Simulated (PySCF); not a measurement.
Here is a job for PySCF.
```python
from pyscf import gto, scf, dft, solvent

mol = gto.M(
    atom='''
C    -2.00777098   -0.39513502    0.06309737
Si   -0.02875321   -0.00565871    0.00090361
Cl    0.59623333   -1.24451732   -1.43212215
Cl    0.00105102    1.93520268   -0.45856394
Cl    0.54624239   -0.46563606    1.85474896
H    -2.12888004   -1.44408543    0.30982242
H    -2.44419379    0.24045630    0.82559093
H    -2.41770975   -0.17217689   -0.91571697
''',
    basis='6-31g',
    charge=1,
    spin=1,
    verbose=4,
)

mf = dft.UKS(mol)
mf.xc = 'pbe'
mf = mf.PCM()
mf.with_solvent.method = 'IEF-PCM'
mf.with_solvent.eps = 19.264
mf.with_solvent.r_probe = 0.5
mf.kernel()
```

Problem. Predict the HOMO energy from PBE/6-31G, IEF-PCM(2-propanol) (PySCF).

Solution. -10.09 eV

Problem. What nuclear repulsion energy does PBE/6-31G, IEF-PCM(2-propanol) give?

Solution. 440.7728 Eh

Problem. Predict the Mulliken (on the basis functions themselves) charges in atom order from PBE/6-31G, IEF-PCM(2-propanol).

Solution. C1 -0.66, Si2 0.45, Cl3 0.10, Cl4 0.10, Cl5 0.10, H6 0.31, H7 0.31, H8 0.31

Problem. Estimate the <S^2> that PBE/6-31G, IEF-PCM(2-propanol) returns for this input.

Solution. 0.751

These values belong to the state on which the SCF converged, which isn't shown to be the lowest.
